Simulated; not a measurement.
Program: an electronic-structure code.

The input (input.yaml):

```yaml
crystal:
  lattice:
    - [6.214465, 0.0, 0.0]
    - [0.0, 6.214465, 0.0]
    - [0.0, 0.0, 6.214465]
  atoms:
    - { symbol: O, position: [0.59509131, 0.16069927, 0.17562132] }
    - { symbol: H, position: [0.54243811, 0.21355985, 0.31268957] }
    - { symbol: H, position: [0.72821674, 0.08627091, 0.21358598] }
    - { symbol: O, position: [0.06068594, 0.46454055, 0.94840514] }
    - { symbol: H, position: [0.04616011, 0.61674358, 0.95313785] }
    - { symbol: H, position: [-0.00264472, 0.39280679, 0.8228863] }
    - { symbol: O, position: [0.29132738, 0.86055876, 0.08777842] }
    - { symbol: H, position: [0.4157834, 0.9537545, 0.12532259] }
    - { symbol: H, position: [0.29314238, 0.88301638, -0.07340719] }
    - { symbol: O, position: [0.88058331, 0.2354154, 0.64270465] }
    - { symbol: H, position: [0.76383857, 0.3440567, 0.631076] }
    - { symbol: H, position: [0.91789476, 0.22590572, 0.47717109] }
    - { symbol: O, position: [-0.00080164, 0.15627375, 0.28510363] }
    - { symbol: H, position: [0.03952776, 0.27607342, 0.17889071] }
    - { symbol: H, position: [0.05061185, 0.04459464, 0.18085951] }
    - { symbol: O, position: [0.83141812, 0.82667798, 0.85492707] }
    - { symbol: H, position: [0.87953995, 0.96488083, 0.79985919] }
    - { symbol: H, position: [0.71813569, 0.77838189, 0.75091475] }
    - { symbol: S, position: [0.41939144, 0.57576938, 0.56759753] }
    - { symbol: H, position: [0.32817169, 0.53158387, 0.76541299] }
    - { symbol: H, position: [0.23150428, 0.65184882, 0.4715416] }
basis:
  ecutwfc: 500.0
kpoints:
  mp_grid: { grid: [1, 1, 1] }
hamiltonian:
  xc: r2scan
  dispersion: d3bj
scf:
  occupations: { method: fermi_dirac, width: 0.02 }
  lower_state_search: "off"
  max_iter: 95
md:
  timestep: 0.5
  n_steps: 25
  ensemble: nvt_langevin
  temperature: 1000.0
  initial_velocities: maxwell_boltzmann
  seed: 931846
  friction: 0.02
  masses: [{ species: H, mass: 2.014 }]
  pressure: 1.0
```

Launched with:

```bash
$ dft run input.yaml --threads 1 --pin off --max-ram 3072MiB --backend cpu --events-out ev --progress --plain --runs-dir out
```

Problem. Does this input run?

Solution. The input was rejected before any iteration.

```
Error: invalid value for `md.pressure`: only applies to ensemble: npt_langevin — drop it or switch ensemble
```

Time and hardware: the r2SCAN-D3(BJ) dynamics run behind this (21 atoms in its input) lasted 0.02 s of wall time on one thread of Arm Neoverse V2. The host was shared, and the program was a development build.
